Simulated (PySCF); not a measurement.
The aim was a calculation of F$_{2}$Si, charge -1, doublet, geometry from GFN2-xTB (a state made from the parent by changing its charge; the spin is typed, not shown lowest) (in this run its highest filled SCF level lies above zero, so its values depend strongly on the basis, on diffuse functions most of all) with PBE/def2-SVP in PySCF.

Input for PySCF:
```python
from pyscf import gto, scf, dft

mol = gto.Mole()
mol.atom = '''
    Si   -0.029572   -0.016660    0.716887
    F     1.178364   -0.747771   -0.527597
    F    -1.132363    0.773686   -0.587560
'''
mol.basis = 'def2-svp'
mol.charge = -1
mol.spin = 1
mol.verbose = 4
mol.build()

mf = dft.UKS(mol)
mf.xc = 'pbe,'
mf.kernel()
```

Output, abridged:

```
PySCF version 2.14.0

[INPUT] verbose = 4
[INPUT] num. atoms = 3
[INPUT] num. electrons = 33
[INPUT] charge = -1
[INPUT] spin (= nelec alpha-beta = 2S) = 1
[INPUT] symmetry False subgroup None
[INPUT] Mole.unit = angstrom
[INPUT] Symbol           X                Y                Z      unit          X                Y                Z       unit  Magmom
[INPUT]  1 Si    -0.029572000000  -0.016660000000   0.716887000000 AA   -0.055882980956  -0.031482837235   1.354720092261 Bohr   0.0
[INPUT]  2 F      1.178364000000  -0.747771000000  -0.527597000000 AA    2.226785235047  -1.413082393892  -0.997013834142 Bohr   0.0
[INPUT]  3 F     -1.132363000000   0.773686000000  -0.587560000000 AA   -2.139855943591   1.462054646410  -1.110327481749 Bohr   0.0

nuclear repulsion = 86.3416713355238
number of shells = 20
number of NR pGTOs = 84
number of NR cGTOs = 46
basis = def2-svp
ecp = {}

******** <class 'pyscf.dft.uks.UKS'> ********
method = UKS
initial guess = minao
damping factor = 0
level_shift factor = 0
DIIS = <class 'pyscf.scf.diis.CDIIS'>
diis_start_cycle = 1
diis_space = 8
diis_damp = 0
SCF conv_tol = 1e-09
SCF conv_tol_grad = None
SCF max_cycles = 50
direct_scf = True
direct_scf_tol = 1e-13
number electrons alpha = 17  beta = 16
XC library pyscf.dft.libxc version 7.1.2
    S. Lehtola, C. Steigemann, M. J. T. Oliveira, and M. A. L. Marques,  SoftwareX 7, 1–5 (2018)
XC functionals = pbe,
    J. P. Perdew, K. Burke, and M. Ernzerhof,  Phys. Rev. Lett. 77, 3865 (1996)
    J. P. Perdew, K. Burke, and M. Ernzerhof,  Phys. Rev. Lett. 78, 1396 (1997)
radial grids:
    Treutler-Ahlrichs [JCP 102, 346 (1995); DOI:10.1063/1.469408] (M4) radial grids

becke partition: Becke, JCP 88, 2547 (1988); DOI:10.1063/1.454033
pruning grids: <function nwchem_prune>
grids dens level: 3
symmetrized grids: False
atomic radii adjust function: <function treutler_atomic_radii_adjust>
small_rho_cutoff = 0
Set gradient conv threshold to 3.16228e-05
tot grids = 47704
init E= -487.33149727253

cycle= 1 E= -487.319059514968  delta_E= 0.0124  |g|= 0.684  |ddm|= 1.15
cycle= 2 E= -485.73131254677  delta_E= 1.59  |g|= 2.09  |ddm|= 1.86
cycle= 3 E= -487.482924601212  delta_E= -1.75  |g|= 0.0783  |ddm|= 1.56
cycle= 4 E= -487.48706496148  delta_E= -0.00414  |g|= 0.0477  |ddm|= 0.264
cycle= 5 E= -487.488577101448  delta_E= -0.00151  |g|= 0.00567  |ddm|= 0.09
cycle= 6 E= -487.488594256198  delta_E= -1.72e-05  |g|= 0.000849  |ddm|= 0.00802
cycle= 7 E= -487.488595113159  delta_E= -8.57e-07  |g|= 0.000351  |ddm|= 0.00213
cycle= 8 E= -487.488595217449  delta_E= -1.04e-07  |g|= 0.000108  |ddm|= 0.000665
cycle= 9 E= -487.488595222097  delta_E= -4.65e-09  |g|= 7.86e-05  |ddm|= 0.000171
cycle= 10 E= -487.488595224328  delta_E= -2.23e-09  |g|= 1.61e-05  |ddm|= 6.65e-05
cycle= 11 E= -487.488595224432  delta_E= -1.04e-10  |g|= 1.06e-06  |ddm|= 1.34e-05
Extra cycle  E= -487.488595224432  delta_E= 9.09e-13  |g|= 7.45e-07  |ddm|= 2.96e-06
converged SCF energy = -487.488595224432  <S^2> = 0.75628747  2S+1 = 2.0062776
```

Question: Why isn't this the intended calculation, and what should change?

Answer: A comma was put behind the name, which keeps the exchange part alone. The run ends without an error, but with the wrong result: -487.48860 Eh against -488.65146 Eh for the correct input (729.7 kcal/mol). Signs: functional in use pbe, in place of pbe; <S^2> 0.76 in place of 0.75. Mend: 'pbe'.
```diff
 mf = dft.UKS(mol)
-mf.xc = 'pbe,'
+mf.xc = 'pbe'
 mf.kernel()
```
